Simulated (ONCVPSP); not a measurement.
## LDA (Perdew-Zunger) ONCV dataset for iodine, scalar-relativistic all-electron reference.

ONCVPSP 4.0.1 was run on this input:

```
# ATOM AND REFERENCE CONFIGURATION
# atsym  z   nc   nv     iexc    psfile
  I 53.00    9    2        3      upf
#
#   n    l    f
    1    0    2.00
    2    0    2.00
    2    1    6.00
    3    0    2.00
    3    1    6.00
    3    2   10.00
    4    0    2.00
    4    1    6.00
    4    2   10.00
    5    0    2.00
    5    1    3.00
#
# PSEUDOPOTENTIAL AND OPTIMIZATION
# lmax
    2
#
#   l,   rc,      ep,       ncon, nbas, qcut
    0    1.45    0.00    4    8    5.10
    1    1.60    0.00    3    6    5.10
    2    1.40    0.04    5    9    7.20
#
# LOCAL POTENTIAL
# lloc, lpopt,  rc(5),   dvloc0
    4    2    1.05    0.00
#
# VANDERBILT-KLEINMAN-BYLANDER PROJECTORs
# l, nproj, debl
    0    2    3.00
    1    1    1.90
    2    2    0.80
#
# MODEL CORE CHARGE
# icmod, fcfact, rcfact
    4    0.30    0.00
#
# LOG DERIVATIVE ANALYSIS
# epsh1, epsh2, depsh
   -3.00    5.00    0.02
#
# OUTPUT GRID
# rlmax, drl
    6.00    0.01
#
# TEST CONFIGURATIONS
# ncnf
    4
# nvcnf
#   n    l    f
    2
    5    0    2.00
    5    1    5.00
#
    2
    5    0    2.00
    5    1    4.00
#
    2
    5    0    2.00
    5    1    2.00
#
    2
    5    0    2.00
    5    1    4.50
#
```

Command:

```bash
oncvpsp.x < I.dat > I.out
```

Resulting log (shortened: citation, most of the input echo, consistency checks and plot data are left out):

```
ONCVPSP  (Optimized Norm-Conservinng Vanderbilt PSeudopotential)
scalar-relativistic version 4.0.1

#   n    l    f        energy (Ha)
    1    0    2.00    -1.2115943E+03
    2    0    2.00    -1.8787299E+02
    2    1    6.00    -1.6879559E+02
    3    0    2.00    -3.8504080E+01
    3    1    6.00    -3.2321294E+01
    3    2   10.00    -2.3035028E+01
    4    0    2.00    -7.3719965E+00
    4    1    6.00    -5.4299640E+00
    4    2   10.00    -2.5968295E+00
    5    0    2.00    -1.3348313E+00
    5    1    3.00    -9.0876355E-01

Reference configufation results
  iterations    25
  all-electron total energy (Ha)   -7.10945976D+03

Begin loop to  construct optimized pseudo wave functions
and semi-local pseudopoentials for all angular momenta

   Wellstate for l =  0  n =  7
     eigenvalue =   1.6652
     asymptotic potential =   2.1652
     half-point radius =  3.1173

Calculating optimized projector #   1

 for l=   0

    Fraction of norm inside rc  0.238366
    Optimizing pswf for qcut=   5.10 a_B^-1,  ecut=  12.98 Ha
    Residual kinetic energy error=  1.66D-03 Ha
 ERROR pspot:  first pseudo wave function has node,          program will stop
 ERROR pspot: try changing psp parameters for this l
```

The run stopped because the optimised pseudo-wave of the first projector has a node, so the radial equation cannot be inverted for a potential.

The run took about 0.27 s on one core of a shared server CPU.
